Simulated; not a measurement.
Mean bond length (Å) of eight halogen compounds: PBE-D3(BJ) beside B3LYP-D3(BJ), computed with an electronic-structure code for isolated molecules in the bases named; differences from unrounded values. The eight are the first of their class met in an unordered collection, after screening for sound electronic states; none was chosen by its value. Each level has its own optimised geometry.

```
molecule                                                                  basis  B3LYP-D3(BJ)  PBE-D3(BJ)  difference
---------------------------------------------------------------------  --------  ------------  ----------  ----------
C5H5F, SMILES C1=CC=CC1F                                               def2-SVP         1.278       1.284       0.006
C4H2ClF, SMILES C(/F)(Cl)=C/C#C                                        def2-SVP         1.312       1.319       0.006
1,1-dichlorobuta-1,2-diene (C4H4Cl2), SMILES CC=C=C(Cl)Cl              def2-SVP         1.336       1.342       0.005
1,2-difluorocyclopenta-1,3-diene (C5H4F2), SMILES FC1=C(CC=C1)F        def2-SVP         1.293       1.299       0.006
(Z)-1-chloro-1,2-difluoroprop-1-ene (C3H3ClF2), SMILES C/C(F)=C(\F)Cl  def2-SVP         1.315       1.322       0.006
(Z)-2-chloro-3-fluorobut-2-ene (C4H6ClF), SMILES C/C(F)=C(/Cl)C        def2-SVP         1.276       1.281       0.006
2,3,3,3-tetrafluoropropene (C₃H₂F₄), SMILES FC(F)(C(=C)F)F             def2-SVP         1.296       1.305       0.008
4,4-dichlorobut-1-yne (C4H4Cl2), SMILES ClC(CC#C)Cl                    def2-SVP         1.352       1.357       0.006
```

PBE-D3(BJ) lies below B3LYP-D3(BJ) in 0 and above it in 8 of the eight; the mean signed difference is 0.006 and the largest 0.008 Å.
